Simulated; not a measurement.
Results of a calculation; reference values are marked as such.
All-electron atom: the lawrencium ion Lr+ in [Rn] 5f14 7s2 (the NIST ground configuration). Level of theory: Dirac Kohn-Sham, Wu-Cohen GGA, spin-unpolarised, spherical densities, finite nucleus; Fermi nuclear charge, rms radius 5.95 fm (estimated from 0.836 A^(1/3) + 0.57 fm) (a radial shooting solver on a logarithmic mesh with Libxc functionals).

X-ray form factor f0, the Fourier transform of the density (f0(0) = 102):

| sin(theta)/lambda (1/angstrom) | f0 (electrons) |
|---|---|
| 0.05 | 100.760 |
| 0.1 | 97.517 |
| 0.15 | 93.193 |
| 0.2 | 88.456 |
| 0.25 | 83.627 |
| 0.3 | 78.876 |
| 0.4 | 70.074 |
| 0.5 | 62.610 |
| 0.6 | 56.482 |
| 0.8 | 47.234 |
| 1 | 40.574 |
| 1.25 | 34.310 |
| 1.5 | 29.296 |
| 2 | 21.529 |

Timing: the calculation behind this took 0.42 s of wall time on one thread (processor not recorded).
